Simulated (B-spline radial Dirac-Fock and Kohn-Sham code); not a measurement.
## L-shell conversion coefficients of Db against transition energy

Method: a Dirac-Hartree-Slater potential of the neutral atom with a Latter tail (no hole, which puts coefficients of high multipoles low close above an edge), finite nucleus with surface currents. Computed with a radial atomic solver. Subshells within 1 keV of threshold and pair formation are left out.

```tsv
energy (keV)	E2	E5	M2	M3	M4	M5
33.8	5250	1.74e+07	24400	2.43e+06	1.00e+08	1.74e+09
49.1	861	4.24e+06	4310	223000	6.44e+06	1.13e+08
50	790	3.87e+06	3960	199000	5.65e+06	9.84e+07
65.2	222	899000	1190	38400	840000	1.31e+07
66.9	197	773000	1060	32800	700000	1.08e+07
100	30.1	65700	184	3040	43100	516000
128	9.79	13700	65.2	757	8340	83000
158	3.84	3610	27.7	243	2160	18100
165	3.18	2740	23.3	194	1640	13300
200	1.39	819	11.0	72.4	505	3490
297	0.279	73.9	2.51	11.0	52.2	257
337	0.172	35.3	1.60	6.24	26.5	117
370	0.122	20.7	1.16	4.16	16.3	66.6
393	0.0978	14.7	0.943	3.22	12.0	46.7
500	0.0427	3.98	0.423	1.21	3.72	12.0
522	0.0371	3.17	0.368	1.02	3.04	9.48
649	0.0189	1.06	0.185	0.449	1.15	3.07
1000	0.00582	0.149	0.0511	0.101	0.204	0.419
1050	0.00516	0.122	0.0444	0.0865	0.170	0.341
1350	0.00285	0.0459	0.0220	0.0396	0.0704	0.126
1610	0.00193	0.0246	0.0136	0.0235	0.0394	0.0659
2000	0.00121	0.0121	0.00767	0.0127	0.0201	0.0314
```

Q: How fast do they fall between 1350 and 2000 keV?

A: As powers of the energy: E2 E^-2.18, E5 E^-3.40, M2 E^-2.68, M3 E^-2.89, M4 E^-3.18, M5 E^-3.53. Within one type (E or M) the higher multipoles fall faster.
